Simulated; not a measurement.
PBE against PBE0 for C2H11NSi2, multiplicity 1. Each level is taken at its own relaxed geometries (where no basis is named, def2-TZVP; DFT functionals carry a dispersion term only where D3 is named).

The structure compared is the lowest at PBE0 among those that both levels reach and that pass the checks made (modes over 15 cm⁻¹, clear bonding, no singlet with degenerate open orbitals and, where defined, T1 under 0.022 for singlets or 0.03 for open shells and <S²> within 0.1 of the pure value). Its geometry at PBE0:

```xyz
16

Si    -1.3569     0.6284    -0.5114
N     -0.1475     0.7597     0.7143
Si     1.5699     0.8292     0.5072
C      2.3190    -0.8057     0.0047
C     -2.4692    -0.8544    -0.2840
H     -2.2157     1.8476    -0.5624
H     -0.6107     0.5252    -1.7965
H     -0.4690     0.8778     1.6640
H      2.1386     1.2655     1.8135
H      1.9238     1.8401    -0.5290
H      1.9047    -1.1472    -0.9477
H      2.1264    -1.5756     0.7557
H      3.4016    -0.7087    -0.1176
H     -1.8954    -1.7838    -0.2997
H     -3.0023    -0.8008     0.6692
H     -3.2174    -0.8975    -1.0804
```
Charge 0, spin multiplicity 1.

| quantity | PBE | PBE0 | PBE − PBE0 |
|---|---|---|---|
| C[C@H](N)[SiH2][SiH3] (C1) above C[SiH2]N[SiH2]C (C1) (kcal/mol) | 50.6 | 53.1 | -2.5 |
| CC(N)([SiH3])[SiH3] (Cs) above C[SiH2]N[SiH2]C (C1) (kcal/mol) | 56.7 | 58.7 | -2.1 |
| CC[SiH2][SiH2]N (C1) above C[SiH2]N[SiH2]C (C1) (kcal/mol) | 25.3 | 26.9 | -1.6 |
| CNC[SiH2][SiH3] (C1) above C[SiH2]N[SiH2]C (C1) (kcal/mol) | 56.3 | 59.0 | -2.7 |
| C[Si](C)(N)[SiH3] (C1) above C[SiH2]N[SiH2]C (C1) (kcal/mol) | 10.6 | 12.2 | -1.6 |
| CN[SiH2][SiH2]C (C1) above C[SiH2]N[SiH2]C (C1) (kcal/mol) | 31.4 | 33.3 | -1.9 |
| mean C–H bond (Å) | 1.100 | 1.093 | +0.007 |
| mean C–Si bond (Å) | 1.879 | 1.867 | +0.012 |
| mean N–H bond (Å) | 1.018 | 1.010 | +0.009 |
| mean N–Si bond (Å) | 1.743 | 1.729 | +0.014 |
| mean Si–H bond (Å) | 1.499 | 1.491 | +0.009 |
| highest mode (cm⁻¹) | 3503 | 3617 | -115 |

Energy differences are electronic, without zero-point terms. The ab initio and DFT runs are restricted. Only some starts were tried; other isomers or loose complexes may lie lower. Modes are matched by rank, not by symmetry. 

PBE0 is itself an approximate functional, so these are differences between two approximations. Differences are taken before rounding.
Bonds are judged by distance (1.2 times the sum of covalent radii, 1.32 for bridging hydrogen, 1.5 where pieces are held stiffly; atoms across a flat four-ring of two O, N, S or halogen bridges, and doubly bridged s-block atoms, are not joined).
